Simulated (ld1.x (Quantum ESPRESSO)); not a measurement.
La (Z = 57) PAW: all-electron and pseudo phase curves

| Property | Result |
| --- | --- |
| Element | La (Z = 57) |
| Generator | ld1.x (Quantum ESPRESSO) 7.5 |
| Type | PAW |
| Functional | PBE |
| Relativity | scalar-relativistic |
| Frozen core | [Kr] 4d10 5s2 |
| Valence charge | 9 |
| Reference configuration | 4f0 5p6 5d1 6s0 6p0 (charge +2) |
| Partial waves | 6s (bound, empty): rcut 3.38, rcutus 3.72 bohr; 6s channel at -0.25 Ry: rcut 3.38, rcutus 3.72 bohr; 5p (bound): rcut 2.88, rcutus 3.28 bohr; 6p (bound, empty): rcut 2.88, rcutus 3.28 bohr; 5d (bound): rcut 3.06, rcutus 4.00 bohr; 5d channel at 3.45 Ry: rcut 3.06, rcutus 4.00 bohr; 4f (bound, empty): rcut 1.44, rcutus 1.78 bohr; 4f channel at 3.1 Ry: rcut 1.44, rcutus 1.78 bohr |
| Local potential | all-electron potential smoothed inside 2.62 bohr (lloc = -2) |
| Core correction | a·sin(br)/r model core, default radius (ld1.x builds one for every PAW set, though the input has nlcc=.false.) |
| Augmentation charge | BESSEL, radius 1.62 bohr |

The phase is arctan(r·u′/u) with u = r·R(r), unwrapped; energies in Ry, scanned from -5 to 5 Ry. A pole is an energy at which the radial function vanishes at the test radius. The pseudo phase is shifted by a multiple of π to meet the all-electron one at the reference energy, and phase errors are pseudo minus all-electron; the curves can meet again beyond the range given. Levels narrower than the energy grid can be missing from the lists of poles. Where the grid stepped over a known ghost or core level, its pole and its step of π were put in at the level’s energy.

Task: For each channel, where are the poles, and over which energies does the pseudopotential scatter like the atom?

Result:

```
channel  radius (bohr)  reference energy (Ry)  poles, all-electron       poles, pseudo  unbroken range about the reference energy with phases within 0.05 rad  phase error 1 Ry above the reference energy (rad)
      s           4.37                  -0.99   -3.79, -0.45, 2.82  -0.71, -0.45, 4.15                                                           -3.8 to -0.7                                             -3.121
      p           4.37                  -0.73    -2.55, 0.17, 3.61   -2.55, 0.14, 2.72                                                              below 0.8                                             -0.010
      d           4.37                  -1.08          -0.96, 1.34         -0.95, 1.80                                                           -1.1 to -0.6                                             +0.454
      f           4.37                  -1.25           0.61, 3.16          0.67, 3.16                                                             below -0.3                                             +0.092
```

The ghost test of this file was not conclusive. Its overlap operator is not positive definite in a basis up to 400 Ry (lowest eigenvalue s -0.27), so the file is unfit for use: the generalised eigenproblem breaks down once the basis is large enough, and its test numbers describe a broken file.

Phases in the s channel:

| E (Ry) | all-electron | pseudo |
| --- | --- | --- |
| -5.00 | 4.595 | 1.454 |
| -4.74 | 4.591 | 1.450 |
| -4.48 | 4.586 | 1.445 |
| -4.22 | 4.580 | 1.439 |
| -3.96 | 4.572 | 1.433 |
| -3.70 | 1.431 | 1.426 |
| -3.44 | 1.419 | 1.418 |
| -3.18 | 1.409 | 1.408 |
| -2.92 | 1.396 | 1.395 |
| -2.66 | 1.380 | 1.380 |
| -2.40 | 1.359 | 1.359 |
| -2.14 | 1.328 | 1.329 |
| -1.88 | 1.280 | 1.281 |
| -1.62 | 1.189 | 1.191 |
| -1.36 | 0.935 | 0.940 |
| -1.10 | -0.346 | -0.343 |
| -0.84 | -1.311 | -1.308 |
| -0.58 | -1.517 | -4.665 |
| -0.32 | -1.610 | -4.752 |
| -0.06 | -1.679 | -4.761 |
| 0.20 | -1.750 | -4.866 |
| 0.46 | -1.854 | -4.938 |
| 0.72 | -2.081 | -5.049 |
| 0.98 | -2.925 | -5.278 |
| 1.24 | -4.115 | -5.955 |
| 1.50 | -4.433 | -7.033 |
| 1.76 | -4.551 | -7.446 |
| 2.02 | -4.614 | -7.602 |
| 2.28 | -4.655 | -7.682 |
| 2.54 | -4.685 | -7.731 |
| 2.80 | -4.710 | -7.764 |
| 3.06 | -4.733 | -7.789 |
| 3.32 | -4.755 | -7.809 |
| 3.58 | -4.779 | -7.825 |
| 3.84 | -4.808 | -7.839 |
| 4.10 | -4.847 | -7.852 |
| 4.36 | -4.909 | -7.863 |
| 4.62 | -5.035 | -7.875 |
| 4.88 | -5.442 | -7.886 |

The calculation behind this took 3 s on one thread (processor not recorded).
